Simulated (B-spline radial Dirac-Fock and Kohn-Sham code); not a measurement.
Compton profile of Fr⁵⁷⁺

System: the Fr⁵⁷⁺ ion, 1s2 2s2 2p6 3s2 3p6 3d10 4s2.

Input file task.json (cfg lists n, l and occupation; rrms is the nuclear radius in fm):

```json
{"items": [{
  "Z": 87,
  "q": 57,
  "cfg": [[1, 0, 2], [2, 0, 2], [2, 1, 6], [3, 0, 2], [3, 1, 6], [3, 2, 10], [4, 0, 2]],
  "A": 223,
  "rrms": 5.6951,
  "do": ["scatter"],
  "s": [0.0, 0.05, 0.1, 0.15, 0.2, 0.25, 0.3, 0.35, 0.4, 0.45, 0.5, 0.6, 0.7, 0.8, 0.9, 1.0, 1.1, 1.2, 1.4, 1.6, 1.8, 2.0, 2.5, 3.0, 3.5, 4.0, 5.0, 6.0],
  "pz": [0, 0.1, 0.2, 0.3, 0.4, 0.5, 0.6, 0.8, 1.0, 1.2, 1.4, 1.6, 1.8, 2.0, 2.5, 3.0, 4.0, 5.0, 7.0, 10.0, 15.0, 20.0, 30.0, 40.0, 60.0, 100.0],
  "hv_scatter": [1000, 2000, 10000, 17479.3, 30000, 50000, 200000, 1000000]
}]}
```

Command: `python xray_run.py task.json out`

Calculated with an atomic code on a B-spline grid, using the impulse approximation on Dirac-Fock densities. pz is in atomic units of momentum; subshell profiles are per electron, for a selection of subshells; open shells are spread over both j values by their weights.

```
 pz   J total  J 1s1/2   J 2p3/2   J 3d5/2   J 4s1/2
  0    0.9799  0.00809    0.0162    0.0260     0.103
0.4    0.9774  0.00809    0.0162    0.0260     0.102
0.5    0.9761  0.00809    0.0162    0.0260     0.101
0.6    0.9744  0.00809    0.0162    0.0260     0.101
0.8    0.9702  0.00809    0.0162    0.0260    0.0988
  1    0.9649  0.00809    0.0162    0.0260    0.0965
1.2    0.9585  0.00809    0.0162    0.0260    0.0939
1.4    0.9512  0.00809    0.0162    0.0260    0.0909
1.6    0.9430  0.00809    0.0162    0.0260    0.0875
1.8    0.9341  0.00809    0.0162    0.0260    0.0839
  2    0.9245  0.00808    0.0162    0.0260    0.0800
2.5    0.8982  0.00808    0.0162    0.0260    0.0696
  3    0.8700  0.00807    0.0162    0.0260    0.0589
  4    0.8138  0.00805    0.0162    0.0260    0.0394
  5    0.7638  0.00803    0.0161    0.0259    0.0255
  7    0.6856  0.00797    0.0161    0.0256    0.0149
 10    0.5747  0.00784    0.0157    0.0239    0.0136
 15    0.3722  0.00755    0.0144    0.0174   0.00410
 20    0.2343  0.00716    0.0122    0.0101   0.00167
 30    0.1017  0.00619   0.00716   0.00242  0.000962
 40   0.04944  0.00514   0.00357  0.000544  0.000202
 60   0.01654  0.00325  0.000786  3.73e-05  5.25e-05
100  0.003853  0.00117  5.53e-05    < 1e-6  2.65e-05
```

J(0) = 0.9799. The 4s1/2 subshell gives the largest part, 21 %.

Mean momentum ⟨p⟩ by subshell (a.u.): 1s1/2 100, 2s1/2 35.8, 2p1/2 46.7, 2p3/2 38.8, 3s1/2 18.4, 3p1/2 21.8, 3p3/2 19.6, 3d3/2 23.4, 3d5/2 22.6, 4s1/2 11.6.
